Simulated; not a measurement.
Consider the redistribution: `CCBBO` + `B[SiH2]B` → `B[SiH2]BO` + `BBCC`.

Calculated with an electronic-structure code (gas phase, PBE0-D4/def2-TZVP geometries, no zero-point term in ΔE). CCSD(T)/CBS adds triple-zeta CCSD(T) − MP2 to the extrapolated MP2 energy (def2 sets, frozen cores). Functionals use def2-TZVPP. One conformer a species, not always the lowest.

`CCBBO`:

Z-matrix (Å, degrees):
```
C
C 1 1.523
H 1 1.093 2 112.3
H 1 1.093 2 111.2 3 -120.5
H 1 1.093 2 111.2 3 120.3
B 2 1.561 1 118.5 3 177.3
H 2 1.104 1 110.4 3 57.6
H 2 1.099 1 111.2 3 -55.4
B 6 1.683 2 125.2 1 -11.1
H 6 1.207 2 115.8 1 174.6
O 9 1.360 6 128.3 2 94.9
H 9 1.210 6 118.2 2 -85.6
H 11 0.960 9 114.1 6 -0.3
```

`B[SiH2]B`:

Z-matrix (Å, degrees):
```
Si
B 1 2.009
B 1 2.008 2 100.9
H 1 1.491 2 111.5 3 -118.6
H 1 1.491 2 111.7 3 118.8
H 2 1.195 1 120.8 3 87.8
H 2 1.195 1 120.9 3 -88.7
H 3 1.195 1 120.9 2 88.6
H 3 1.195 1 120.8 2 -87.8
```

`B[SiH2]BO`:

```xyz
10

B    -1.288   -0.306   -1.338
Si   -0.530    0.675    0.226
B     0.922   -0.567    0.956
O     2.238   -0.328    0.781
H    -0.846   -0.154   -2.440
H    -2.138   -1.134   -1.191
H     0.093    1.980   -0.154
H    -1.536    0.920    1.299
H     0.652   -1.569    1.559
H     2.431    0.484    0.303
```

`BBCC`:

```xyz
12

B    -1.839   -0.502    0.543
B    -0.606   -0.850   -0.480
C     0.794   -0.166   -0.601
C     1.114    0.993    0.333
H    -1.958   -1.041    1.610
H    -2.714    0.268    0.253
H    -0.815   -1.765   -1.245
H     0.903    0.137   -1.654
H     1.542   -0.967   -0.501
H     1.059    0.683    1.380
H     2.116    1.396    0.163
H     0.404    1.814    0.200
```

Is it downhill or uphill in electronic energy at CCSD(T)/CBS, and by how much? (Estimate.)

The calculation gave: Downhill: ΔE = -4.5 kcal/mol.

What do these levels give: r2SCAN-D4, B2PLYP, PBE, r2SCAN, PBE0, HF/def2-TZVPP, MP2/def2-TZVPP, CCSD(T)/def2-TZVPP, HF/def2-QZVPP, SCS-MP2/def2-QZVPP, HF/CBS(def2), MP2/CBS(def2)? (Estimate.)

The program gave: r2SCAN-D4 -6.0, B2PLYP -5.0, PBE -6.2, r2SCAN -6.0, PBE0 -5.5, HF/def2-TZVPP -3.7, MP2/def2-TZVPP -4.5, CCSD(T)/def2-TZVPP -4.3, HF/def2-QZVPP -3.8, SCS-MP2/def2-QZVPP -4.2, HF/CBS(def2) -3.8, MP2/CBS(def2) -4.6 kcal/mol.

Largest T1 diagnostic among the species: 0.016.

Wall-clock times of runs on species here (9 to 13 atoms): PBE0-D4/def2-TZVPP single point (4 runs), 2.1 to 2.7 s each on 2 to 4 threads; r2SCAN-D4/def2-TZVPP single point (4 runs), 3.2 to 4.7 s each on 2 to 4 threads; MP2/def2-QZVPP single point (4 runs), 15 to 35 s each on 2 to 4 threads; PBE0-D4/def2-TZVP relaxation (4 runs), 15 to 62 s each on 2 to 4 threads; PBE0-D4/def2-TZVP vibrational analysis (3 runs), 74 s to 2.3 min each on 2 threads; CCSD(T)/def2-TZVPP single point (4 runs), 26 s to 3.2 min each on 2 to 4 threads. They ran on various Arm Neoverse and Intel Xeon processors. The hosts were shared, and the program was a development build.
